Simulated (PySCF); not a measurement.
Species: tetramethylgermane, C4H12Ge.
Atom-mapped SMILES: `[CH3:1][Ge:2]([CH3:3])([CH3:4])[CH3:5]` (hydrogens: H6, H7, H8 on C1; H9, H10, H11 on C3; H12, H13, H14 on C4; H15, H16, H17 on C5)

Cartesian coordinates in Å at the GFN2-xTB level; atoms count from 1:
```xyz
17
C4H12Ge angstrom
C     -0.4725   -0.9993   -1.6541
Ge    -0.0014   -0.0009   -0.0014
C     -0.0216    1.9502   -0.3783
C     -1.3216   -0.4119    1.4258
C      1.8136   -0.5377    0.6038
H     -1.4622   -0.7210   -2.0038
H     -0.4665   -2.0702   -1.4738
H      0.2366   -0.7872   -2.4486
H      0.2400    2.5169    0.5103
H     -1.0062    2.2712   -0.7053
H      0.6909    2.1999   -1.1589
H     -2.3233   -0.1258    1.1197
H     -1.3279   -1.4742    1.6515
H     -1.0821    0.1268    2.3378
H      1.8507   -1.6015    0.8184
H      2.5550   -0.3209   -0.1596
H      2.0916   -0.0023    1.5067
```

A PySCF run (density fitting, gas phase, GFN2-xTB geometry) gave HOMO -8.14 eV, LUMO 1.12 eV, dipole 0.00 D and E = -2235.974 Eh.

Problem. Which of these levels was it?
A. PBE0/3-21G
B. PBE0/pcSseg-1
C. PBE0/def2-SVPD
D. OLYP/def2-SVP
E. BLYP/cc-pVDZ

Solution. B. It is PBE0/pcSseg-1. All candidates on this geometry:

| level and settings | kind | basis functions | SCF cycles | E (Eh) | HOMO (eV) | LUMO (eV) | dipole (D) |
| --- | --- | --- | --- | --- | --- | --- | --- |
| BLYP/cc-pVDZ, energy threshold 1e-07 Eh | GGA | 143 | 7 | -2236.5627 | -6.50 | 0.71 | 0.00 |
| OLYP/def2-SVP, grid level 3 | GGA | 148 | 11 | -2236.8009 | -6.62 | 0.66 | 0.00 |
| PBE0/def2-SVPD | global hybrid | 214 | 10 | -2235.8465 | -8.10 | 0.46 | 0.00 |
| PBE0/pcSseg-1 | global hybrid | 169 | 11 | -2235.9739 | -8.14 | 1.12 | 0.00 |
| PBE0/3-21G, fitting basis def2-universal-jkfit, start guess atom | global hybrid | 82 | 8 | -2225.3365 | -7.87 | 2.91 | 0.00 |

The nearest other candidate, by the summed differences of HOMO and LUMO, is PBE0/def2-SVPD: its HOMO differs by +0.04 eV and its LUMO by -0.66 eV. Cycle counts include a coarse-grid stage where the run had one.

Wall times with 17 atoms in the input: PBE0/3-21G indirect spin-spin coupling, 8.9 s; BLYP/cc-pVDZ NMR shielding, 20 s; PBE0/pcSseg-1 NMR shielding, 23 s; OLYP/def2-SVP NMR shielding, 26 s; TDDFT PBE0/def2-SVPD, 27 s. They ran on one thread of Arm Neoverse V1 (where recorded). The times give a sense of scale, and aren't a controlled comparison. Some hosts were shared with other jobs.
